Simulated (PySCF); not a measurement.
Compound: C₃H₈ClGa.
SMILES: `C[CH](C)[GaH][Cl]`

Torsions of this conformer, `[CH3:1][CH:2]([CH3:3])[GaH:4][Cl:5]`: C1–C2–Ga4–Cl5 -23°.

The closed-shell ground state was solved at several levels (PySCF, density fitting, gas phase). One conformer (not necessarily the lowest) at the GFN2-xTB geometry, without solvent, vibrations or thermal averaging. The calculation is non-relativistic and has no spin–orbit coupling, an omission that weighs most on gallium.

| level | basis functions | HOMO (eV) | LUMO (eV) | gap (eV) | dipole (D) |
| --- | --- | --- | --- | --- | --- |
| PBE0/pcSseg-1 | 156 | -7.41 | -1.41 | 6.00 | 2.15 |
| CAM-B3LYP/def2-SVPD | 189 | -8.67 | -0.50 | 8.17 | 2.16 |

(1) Estimate the row for PBE0/def2-SVPD, a basis of 189 functions; the other rows only guide the guess.

(2) Over all these levels, which gives the widest orbital gap and which the narrowest?

(3) How far do the dipole and the HOMO energy spread over the levels?

Results:

(1) HOMO -7.37 eV, LUMO -1.40 eV, gap 5.97 eV, dipole 2.15 D.

(2) CAM-B3LYP/def2-SVPD (range-separated hybrid) has the widest, 8.17 eV, and PBE0/def2-SVPD (global hybrid, 25 % exact exchange) the narrowest, 5.97 eV. The two share the basis. From the narrowest to the widest the HOMO moves by -1.30 eV and the LUMO by +0.90 eV.

(3) The dipole runs from 2.15 to 2.16 D (mean 2.15 D) and the HOMO from -8.67 to -7.37 eV.

Wall times with 13 atoms in the input: PBE0/pcSseg-1 NMR shielding, 29 s on one thread of Arm Neoverse V1; TDDFT CAM-B3LYP/def2-SVPD, 30 s on one thread (processor not recorded); TDDFT PBE0/def2-SVPD, 32 s on one thread of Arm Neoverse V1. The times give a sense of scale, and aren't a controlled comparison. Some hosts were shared, so the times are rough.
